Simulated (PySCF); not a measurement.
Predicted microwave data (PBE0/pcSseg-1 in PySCF (dipole) on a GFN2-xTB geometry, gas phase) for one isomer of C6H10NOP:

- Rotational constants: A = 1958, B = 916.2, C = 736.0 MHz
- Dipole components: |μa| = 3.13 D, |μb| = 2.02 D, |μc| = 3.89 D
- Inertial defect: -123.04 u·Å²
- κ: -0.71

Question: Which candidate fits, each taken in the one conformer that was computed?
A. `[CH3:1]/[CH:2]=[CH:3]\[P@H:4](=[O:5])[CH2:6][CH2:7][C:8]#[N:9]` with C2–C3–P4–O5 -167°, C3–P4–C6–C7 180°, P4–C6–C7–C8 69°
B. `[CH:1]#[C:2][P@:3]([CH3:4])(=[NH:5])[CH2:6][C:7]([CH3:8])=[O:9]` with C2–P3–C6–C7 -175°, P3–C6–C7–C8 -93°
C. `[CH2:1]=[CH:2][CH2:3][P:4]([CH2:5][OH:6])[CH2:7][C:8]#[N:9]` with C1–C2–C3–P4 -113°, C2–C3–P4–C5 175°, C3–P4–C5–O6 74°, P4–C5–O6–H 68°, C3–P4–C7–C8 169°

Answer: A. It is C/C=C\[P@H](=O)CCC#N, an asymmetric top, point group C1. The candidates at the same level (rigid rotor, commonest isotopes):

```csv
SMILES,A (MHz),B (MHz),C (MHz),μa (D),μb (D),μc (D),Δ (u·Å²),point group,rotor
C=CCP(CO)CC#N,1507,1003,647.6,3.17,0.65,0.64,-58.96,C1,asymmetric top
C/C=C\[P@H](=O)CCC#N,1958,916.2,736.0,3.13,2.02,3.89,-123.04,C1,asymmetric top
C#C[P@](C)(=N)CC(C)=O,2479,912.4,857.1,2.85,0.06,1.14,-168.15,C1,near-prolate asymmetric top
```

`C=CCP(CO)CC#N` has A 23 % too low; `C#C[P@](C)(=N)CC(C)=O` has A 27 % too high. No structure here is proved a minimum.

Cost: 3 timed runs behind this (PBE0/pcSseg-1 NMR shielding; inputs of 19 atoms) took 36 to 56 s of wall time each, on one thread of Arm Neoverse V1 or Arm Neoverse V2. The hosts were shared with other jobs.
